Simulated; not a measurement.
```yaml
crystal:
  periodic: [false, false, false]
  atoms:
    - {symbol: C, position_ang: [-0.012215, -0.855403, 1.534387]}
    - {symbol: C, position_ang: [0.880094, -0.704351, 0.568639]}
    - {symbol: O, position_ang: [0.862004, 0.265667, -0.381783]}
    - {symbol: B, position_ang: [-0.263922, 0.663800, -1.036584]}
    - {symbol: O, position_ang: [-0.136860, 1.752990, -1.830372]}
    - {symbol: H, position_ang: [0.108647, -1.657924, 2.248893]}
    - {symbol: H, position_ang: [-0.864055, -0.195438, 1.641759]}
    - {symbol: H, position_ang: [1.750485, -1.345995, 0.477350]}
    - {symbol: H, position_ang: [-1.294169, 0.060359, -0.923060]}
    - {symbol: H, position_ang: [-0.947010, 1.965195, -2.296130]}
basis:
  gaussian: {orbitals: def2-TZVPD}
total_charge: 1
magnetization: {spin_polarized: true, initial_magnetization: 5}
hamiltonian: {xc: {name: r2SCANh}}
output: {forces: true}
```

```sh
$ dft run in.yaml --threads 2 --pin off --events-out ev --progress --plain --max-ram 4352MiB
```

It prints (some lines left out):

```
Functional definition: r2SCANh
1136 factors; their error is unknown
mean field evaluation 1: about -6888.6258 eV, gradient 6.2e1 eV
mean field evaluation 2: about -6847.1308 eV, gradient 1.1e2 eV
mean field evaluation 4: about -6899.0475 eV, gradient 2.8e1 eV
mean field evaluation 8: about -6903.5468 eV, gradient 1.3e0 eV
mean field evaluation 16: about -6903.5516 eV, gradient 2.5e-2 eV
mean field evaluation 32: about -6903.5516 eV, gradient 1.7e-4 eV
mean field -6903.55158804 eV, -253.7008414653 hartree, gradient 2.6e-5 eV, S^2 8.772398; 5 other end points of the search recorded, 0 dependent functions left out
reference -6903.55160584 eV, -253.7008421194 hartree; 21, 16 occupied and 215, 220 virtual orbitals, 1136 factors
Total energy: -6903.55160584 eV, -253.7008421194 hartree
Atom 0 at    -0.012215    -0.855403     1.534387 Å, force    -7.167214    -0.826540     7.963455 eV/Å
Atom 1 at     0.880094    -0.704351     0.568639 Å, force     7.402278     0.855391    -7.761627 eV/Å
Atom 2 at     0.862004     0.265667    -0.381783 Å, force     2.062394    -1.191601     3.029048 eV/Å
Atom 3 at    -0.263922     0.663800    -1.036584 Å, force     0.028965    -0.756031    -1.023523 eV/Å
Atom 4 at    -0.136860     1.752990    -1.830372 Å, force    -0.472751     2.210202    -0.932971 eV/Å
Atom 5 at     0.108647    -1.657924     2.248893 Å, force    -0.017201     0.073292    -0.112299 eV/Å
Atom 6 at    -0.864055    -0.195438     1.641759 Å, force    -0.000279     0.043602    -0.074719 eV/Å
Atom 7 at     1.750485    -1.345995     0.477350 Å, force     0.380847    -0.356433    -0.375409 eV/Å
Atom 8 at    -1.294169     0.060359    -0.923060 Å, force    -1.807727    -0.661467     0.400691 eV/Å
Atom 9 at    -0.947010     1.965195    -2.296130 Å, force    -0.409311     0.609585    -1.112647 eV/Å
Dipole moment:    -0.341813    -0.046833    -0.239423 e Å
```

(1) What is wrong with this run?

## Answers

(1) The spin is set far too high for this molecule. Self-consistency was reached. The result belongs to that input, not to the molecule as meant.
